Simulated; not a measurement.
A set of 12 reactions (isomerisation), with CCSD(T)/CBS values in kJ/mol:

```
                                  reaction      ΔE
          `C[Se][SiH2]F` → `FC[SiH2][SeH]`   197.7
                 `OCCCCCCO` → `CCCC(OC)OC`    43.0
                 `CS[SiH2]N` → `NCS[SiH3]`   136.2
                  `CC(N)[SeH]` → `C[Se]CN`     0.8
           `CC(C)=CC(C)C` → `C=C(CC)C(C)C`     9.8
       `ClC1C[SiH2]O1` → `CC1(Cl)O[SiH2]1`    80.2
   `CC(C)=CC(C)C` → `C[C@@H]1CC[C@H](C)C1`   -53.4
`F[SiH2]C[SiH](F)F` → `C[SiH](F)[SiH](F)F`    42.2
        `ClC1C[SiH2]O1` → `O[SiH2]/C=C/Cl`   -38.5
         `C[Se][SiH2]F` → `C[SiH](F)[SeH]`   -67.8
         `CC1(O)[SiH2]S1` → `C[Si]1(S)CO1`  -114.7
                       `CCBCF` → `CBC(C)F`   -19.1
```

Gas-phase electronic energies from the program, PBE0-D4/def2-TZVP geometries. CCSD(T)/CBS adds triple-zeta CCSD(T) − MP2 to the extrapolated MP2 energy (def2 sets, frozen cores). DFT in def2-TZVPP. B3LYP here is the variant with VWN-RPA as its local correlation; programs differ in this. For Se outer-core shells are correlated without core-valence functions, which leaves a few kJ/mol of doubt a bond. Scalar relativity is left out up to krypton. Each species was taken in one conformer, which may not be the lowest.

Give the mean, mean absolute and largest difference (level minus CCSD(T)/CBS, kJ/mol) for: PBE-D4, B3LYP-D4, ωB97X-V, ωB97M-V, B2PLYP, r2SCAN, PBE0, B3LYP, HF/def2-TZVPP, MP2/def2-TZVPP, CCSD/def2-TZVPP, HF/def2-QZVPP, MP2/def2-QZVPP, HF/CBS(def2). (Best estimate.)

Computed: 
```csv
level,mean,mean absolute,largest
PBE-D4,-3.6,8.9,-19.8
B3LYP-D4,-2.5,6.1,-15.5
ωB97X-V,-2.1,6.0,17.5
ωB97M-V,-1.2,3.8,-9.3
B2PLYP,-1.1,4.1,11.0
r2SCAN,-2.5,4.8,-12.5
PBE0,-1.7,6.3,-14.8
B3LYP,-2.5,7.7,20.3
HF/def2-TZVPP,0.5,7.5,20.3
MP2/def2-TZVPP,1.5,3.2,10.0
CCSD/def2-TZVPP,-0.5,2.7,-6.9
HF/def2-QZVPP,0.6,7.5,19.6
MP2/def2-QZVPP,2.0,3.5,12.4
HF/CBS(def2),0.6,7.5,19.5
```

The largest T1 diagnostic in the set is 0.013, for `CC1(Cl)O[SiH2]1` (customary mark 0.02).

CCSD(T)/CBS is a level of theory with its own doubt, and the functionals carry their triple-zeta basis error, so these figures describe this set and don't rank the functionals.

Wall times of runs on species here (9 to 22 atoms): PBE-D4/def2-TZVPP single point (21 runs), 1 to 5.5 s each on 2 to 4 threads, plus one NVIDIA H100 GPU for 5 of the runs; wB97X-V/def2-TZVPP single point (21 runs), 2.7 to 15 s each on 2 to 4 threads, plus one NVIDIA H100 GPU for 5 of the runs; MP2/def2-QZVPP single point (21 runs), 10 to 29 s each on 2 to 4 threads, plus one NVIDIA H100 GPU for 5 of the runs; CCSD(T)/def2-TZVPP single point (21 runs), 21 s to 3.6 min each on 2 to 4 threads, plus one NVIDIA H100 GPU for 5 of the runs. They ran on various AMD EPYC, Arm Neoverse and Intel Xeon processors. The hosts and some GPUs were shared, and the program was a development build.
